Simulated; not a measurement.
An input meant for C₄H₁₆F₂FeN₄⁻, that is trans-FeF2(en)2 with one electron more (charge -1, doublet).

```yaml
crystal:
  periodic: [true, true, true]
  atoms:
    - {symbol: C, position_ang: [2.621093, 1.558193, -0.164136]}
    - {symbol: C, position_ang: [1.564604, 2.613184, 0.142544]}
    - {symbol: C, position_ang: [-2.618513, -1.550877, -0.145800]}
    - {symbol: C, position_ang: [-1.570442, -2.617246, 0.150230]}
    - {symbol: F, position_ang: [0.019761, 0.014318, 1.934743]}
    - {symbol: F, position_ang: [-0.023622, -0.009921, -1.914437]}
    - {symbol: Fe, position_ang: [-0.000586, 0.000648, 0.011288]}
    - {symbol: N, position_ang: [2.206466, 0.257584, 0.346371]}
    - {symbol: N, position_ang: [0.264206, 2.197800, -0.368475]}
    - {symbol: N, position_ang: [-2.198085, -0.259812, 0.384591]}
    - {symbol: N, position_ang: [-0.265771, -2.202603, -0.349633]}
    - {symbol: H, position_ang: [1.997875, 0.270601, 1.352118]}
    - {symbol: H, position_ang: [2.902099, -0.461790, 0.158157]}
    - {symbol: H, position_ang: [3.593169, 1.913023, 0.236498]}
    - {symbol: H, position_ang: [2.732503, 1.468686, -1.259992]}
    - {symbol: H, position_ang: [1.473858, 2.723154, 1.238345]}
    - {symbol: H, position_ang: [1.918272, 3.585830, -0.257553]}
    - {symbol: H, position_ang: [0.277204, 1.987120, -1.373520]}
    - {symbol: H, position_ang: [-0.454548, 2.894924, -0.183433]}
    - {symbol: H, position_ang: [-1.990280, -0.287251, 1.389747]}
    - {symbol: H, position_ang: [-2.891368, 0.464830, 0.208161]}
    - {symbol: H, position_ang: [-3.594702, -1.904565, 0.245452]}
    - {symbol: H, position_ang: [-2.723031, -1.444000, -1.240632]}
    - {symbol: H, position_ang: [-1.486209, -2.745039, 1.244759]}
    - {symbol: H, position_ang: [-1.929052, -3.581614, -0.265473]}
    - {symbol: H, position_ang: [-0.274392, -1.981293, -1.352911]}
    - {symbol: H, position_ang: [0.449500, -2.903903, -0.166998]}
basis:
  gaussian: {orbitals: aug-cc-pVDZ, fitting: {mean_field: def2-universal-jkfit}}
total_charge: -1
magnetization: {spin_polarized: true, initial_magnetization: 1}
hamiltonian: {xc: {name: BHLYP}, dispersion: d3bj, pseudopotentials: {relativity: none}}
scf: {omitted_lower_state_checks: [starts]}
output: {forces: true}
```

```sh
$ dft run in.yaml --threads 2 --pin off --events-out ev --progress --plain --max-ram 22528MiB --backend cuda --devices 0, --max-vram 18GiB
```

It prints (some lines left out):

```
Error: YAML parse error: error: line 2 column 3: crystal: missing field `lattice` (a structure is typed as `lattice` and `atoms`, a molecule's as `atoms` in Å alone, or read from a run's directory, `checkpoint`)
 --> <input>:2:3
1 | crystal:
2 |   periodic: [true, true, true]
3 |   atoms:
4 |     - {symbol: C, position_ang: [2.621093, 1.558193, -0.164136]}
```

In this input the species is marked periodic without a cell. The program refused the input.

Timing: the calculation behind this (27 atoms in its input) lasted 0.05 s of wall time on one NVIDIA H100 GPU, with 2 threads of AMD EPYC 7R13. The host and GPU were shared, so the time is rough. The program was a development build.
